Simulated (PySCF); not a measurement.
C$_{3}$H$_{8}$N, charge -1, singlet, at a GFN2-xTB geometry (a state made from the parent by changing its charge); DF-R2SCAN/aug-cc-pVDZ in PySCF.

Input for PySCF:
```python
from pyscf import gto, scf, dft
import numpy

mol = gto.Mole()
mol.atom = '''
    C     1.496567    0.657378    0.262143
    C     0.610239   -0.585561   -0.148778
    N    -0.644510   -0.332323   -0.699336
    C    -1.567658    0.110166    0.256125
    H     2.477875    0.339597    0.626631
    H     1.629687    1.309474   -0.599784
    H     0.997710    1.220676    1.048432
    H     1.209368   -1.151453   -0.886897
    H     0.581271   -1.226898    0.802819
    H    -1.417946    1.164603    0.671915
    H    -1.623216   -0.535098    1.196842
    H    -2.578066    0.113459   -0.181552
'''
mol.basis = 'aug-cc-pvdz'
mol.charge = -1
mol.spin = 0
mol.verbose = 4
mol.build()
print('smallest overlap eigenvalue', numpy.linalg.eigvalsh(mol.intor('int1e_ovlp'))[0])

mf = dft.RKS(mol)
mf.xc = 'r2scan'
mf = mf.density_fit(auxbasis='def2-universal-jkfit')
mf = scf.addons.remove_linear_dep_(mf, threshold=1e-2, lindep=1e-2)
mf.kernel()
mf.analyze()
```

It wrote (shortened):

```
PySCF version 2.14.0

[INPUT] verbose = 4
[INPUT] num. atoms = 12
[INPUT] num. electrons = 34
[INPUT] charge = -1
[INPUT] spin (= nelec alpha-beta = 2S) = 0
[INPUT] symmetry False subgroup None
[INPUT] Mole.unit = angstrom
[INPUT] Symbol           X                Y                Z      unit          X                Y                Z       unit  Magmom
[...]
nuclear repulsion = 126.030192918256
number of shells = 72
number of NR pGTOs = 228
number of NR cGTOs = 164
basis = aug-cc-pvdz
ecp = {}
input.py:29: DeprecationWarning: remove_linear_dep_ is deprecated and will be removed in a future release. Linear dependency handling is now built into the SCF procedure by default. Linear dependency removal can be controlled using the following settings:
  pyscf.scf.hf.remove_overlap_zero_eigenvalue = True
  pyscf.scf.hf.overlap_zero_eigenvalue_threshold = 1e-6

  mf = scf.addons.remove_linear_dep_(mf, threshold=1e-2, lindep=1e-2)
smallest overlap eigenvalue 7.33838652145625e-05
Applying remove_linear_dep_ on SCF object.
Using canonical orthogonalization with threshold 0.01

******** <class 'pyscf.df.df_jk.DFRKS'> ********
method = DFRKS
initial guess = minao
damping factor = 0
level_shift factor = 0
DIIS = <class 'pyscf.scf.diis.CDIIS'>
diis_start_cycle = 1
diis_space = 8
diis_damp = 0
SCF conv_tol = 1e-09
SCF conv_tol_grad = None
SCF max_cycles = 50
direct_scf = False
XC library pyscf.dft.libxc version 7.1.2
    S. Lehtola, C. Steigemann, M. J. T. Oliveira, and M. A. L. Marques,  SoftwareX 7, 1–5 (2018)
XC functionals = r2scan
    J. W. Furness, A. D. Kaplan, J. Ning, J. P. Perdew, and J. Sun,  J. Phys. Chem. Lett. 11, 8208–8215 (2020)
    J. W. Furness, A. D. Kaplan, J. Ning, J. P. Perdew, and J. Sun,  J. Phys. Chem. Lett. 11, 9248–9248 (2020)
    J. W. Furness, A. D. Kaplan, J. Ning, J. P. Perdew, and J. Sun,  J. Phys. Chem. Lett. 11, 8208–8215 (2020)
    J. W. Furness, A. D. Kaplan, J. Ning, J. P. Perdew, and J. Sun,  J. Phys. Chem. Lett. 11, 9248–9248 (2020)
radial grids:
    Treutler-Ahlrichs [JCP 102, 346 (1995); DOI:10.1063/1.469408] (M4) radial grids

becke partition: Becke, JCP 88, 2547 (1988); DOI:10.1063/1.454033
pruning grids: <function nwchem_prune>
grids dens level: 3
symmetrized grids: False
atomic radii adjust function: <function treutler_atomic_radii_adjust>
small_rho_cutoff = 0
Set gradient conv threshold to 3.16228e-05
Initial guess from minao.
tot grids = 134720
init E= -173.733054778864
[...]
[...]
[...]
cycle= 36 E= -173.739192902583  delta_E= 2.83e-06  |g|= 0.00846  |ddm|= 0.0128
[...]
cycle= 37 E= -173.739162491558  delta_E= 3.04e-05  |g|= 0.0145  |ddm|= 0.029
[...]
cycle= 38 E= -173.739165871576  delta_E= -3.38e-06  |g|= 0.0139  |ddm|= 0.00897
[...]
cycle= 39 E= -173.739170730529  delta_E= -4.86e-06  |g|= 0.0116  |ddm|= 0.0192
[...]
cycle= 40 E= -173.73918680191  delta_E= -1.61e-05  |g|= 0.00969  |ddm|= 0.031
[...]
cycle= 41 E= -173.739179077683  delta_E= 7.72e-06  |g|= 0.0112  |ddm|= 0.0128
[...]
cycle= 42 E= -173.739181595485  delta_E= -2.52e-06  |g|= 0.011  |ddm|= 0.008
[...]
cycle= 43 E= -173.739160461405  delta_E= 2.11e-05  |g|= 0.0142  |ddm|= 0.00696
[...]
cycle= 44 E= -173.739171262567  delta_E= -1.08e-05  |g|= 0.0134  |ddm|= 0.0346
[...]
cycle= 45 E= -173.739172622167  delta_E= -1.36e-06  |g|= 0.0133  |ddm|= 0.0037
[...]
cycle= 46 E= -173.739180133308  delta_E= -7.51e-06  |g|= 0.0119  |ddm|= 0.0116
[...]
cycle= 47 E= -173.739183016539  delta_E= -2.88e-06  |g|= 0.0105  |ddm|= 0.0144
[...]
cycle= 48 E= -173.739133985673  delta_E= 4.9e-05  |g|= 0.0181  |ddm|= 0.0186
[...]
cycle= 49 E= -173.739163168419  delta_E= -2.92e-05  |g|= 0.0137  |ddm|= 0.0144
[...]
cycle= 50 E= -173.739153022529  delta_E= 1.01e-05  |g|= 0.016  |ddm|= 0.00958
SCF not converged.
SCF energy = -173.739153022529
**** SCF Summaries ****
Total Energy =                        -173.739153022528853
Nuclear Repulsion Energy =             126.030192918255906
One-electron Energy =                 -489.418641562758182
Two-electron Energy =                  189.649295621973408
Two-electron Coulomb Energy =          215.872276920934553
DFT Exchange-Correlation Energy =      -26.222981298961141
HOMO-LUMO gap [eV] =                     1.619444955108194
**** MO energy ****
[...]
 ** Mulliken pop on meta-lowdin orthogonal AOs  **
 ** Mulliken pop  **
 ** Mulliken atomic charges  **
charge of    0C =     -0.37066
charge of    1C =     -0.07754
charge of    2N =     -0.60397
charge of    3C =     -0.20012
charge of    4H =      0.05186
charge of    5H =      0.07161
charge of    6H =      0.08266
charge of    7H =      0.04652
charge of    8H =     -0.04070
charge of    9H =     -0.00607
charge of   10H =     -0.01652
charge of   11H =      0.06292

WARN: System has nonzero charge -1; the dipole moment is origin-dependent.
Location of origin: [0. 0. 0.]

Dipole moment(X, Y, Z, Debye):  1.35805,  1.28320,  1.05259
```

The run did not converge; its last values are not results.
